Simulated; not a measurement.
Reactions of C3H5B (`B1C=CC1`).

Calculated with an electronic-structure code (gas phase, PBE0-D4/def2-TZVP geometries, no zero-point term in ΔE). CCSD(T)/CBS is the MP2 limit (def2-TZVPP, def2-QZVPP) plus CCSD(T) − MP2 in def2-TZVPP, frozen cores. This one scheme is used for every species, atoms too. Open shells (•) are unrestricted, without spin–orbit coupling. Spin–orbit coupling would lower the free atoms: a little for B, C.

Question: Order these by ΔE at CCSD(T)/CBS, lowest first. (Estimate.)
A. `B1C=CC1` → `CC1=CB1`
B. `B1C=CC1` → `BCC#C`
C. `B1C=CC1` → B• + 3 C• + 5 H•
D. `B1C=CC1` → `BC#CC`
E. `B1C=CC1` → `CB1C=C1`

Answer: E (-7.3 kcal/mol), A (-1.3 kcal/mol), D (+6.2 kcal/mol), B (+20.1 kcal/mol), C (+890.8 kcal/mol).

Largest T1 diagnostic: 0.014, for B•.

Wall times of runs on species here: PBE0-D4/def2-TZVP vibrational analysis (5 runs), 38 s to 1.8 min each. They ran on 2 threads of various AMD EPYC, Arm Neoverse and Intel Xeon processors. Shared hosts; development build.
